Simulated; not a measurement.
```yaml
crystal:
  periodic: [false, false, false]
  atoms:
    - {symbol: C, position_ang: [-0.035648, 2.745199, -0.536162]}
    - {symbol: C, position_ang: [0.229516, -1.572582, -0.401859]}
    - {symbol: C, position_ang: [-0.480048, -2.310483, 0.731716]}
    - {symbol: N, position_ang: [-0.176181, -0.186181, -0.571946]}
    - {symbol: Si, position_ang: [0.516601, 1.155237, 0.288375]}
    - {symbol: H, position_ang: [0.160889, 1.245040, 1.750376]}
    - {symbol: H, position_ang: [2.002412, 0.981244, 0.227824]}
    - {symbol: H, position_ang: [0.406456, 3.621001, -0.034512]}
    - {symbol: H, position_ang: [-1.131619, 2.857497, -0.485166]}
    - {symbol: H, position_ang: [0.260944, 2.766144, -1.596741]}
    - {symbol: H, position_ang: [-1.144903, -0.093441, -0.870747]}
    - {symbol: H, position_ang: [0.074898, -2.120754, -1.351097]}
    - {symbol: H, position_ang: [1.320412, -1.587280, -0.225592]}
    - {symbol: H, position_ang: [-0.292833, -1.820315, 1.701173]}
    - {symbol: H, position_ang: [-0.139521, -3.356650, 0.804521]}
    - {symbol: H, position_ang: [-1.571375, -2.323684, 0.569837]}
basis:
  gaussian: {orbitals: def2-mTZVPP}
magnetization: {spin_polarized: true, initial_magnetization: 2}
hamiltonian: {xc: {name: HF}}
correlation: {active_space: {window: {electrons: 2, orbitals: 1}}}
scf: {lower_state_search: off}
output: {forces: true}
```

```sh
$ dft run in.yaml --threads 4 --pin off --events-out ev --progress --plain --max-ram 4787MiB
```

Shortened log:

```
Error: invalid value for `correlation.active_space`: it starts from restricted Hartree–Fock orbitals; set hamiltonian.xc: hf without magnetization.spin_polarized
```

The calculation behind this (16 atoms in its input) lasted 0.05 s of wall time on 4 threads of Intel Xeon at 2.8 GHz. The host was shared with other jobs. The program was a development build.
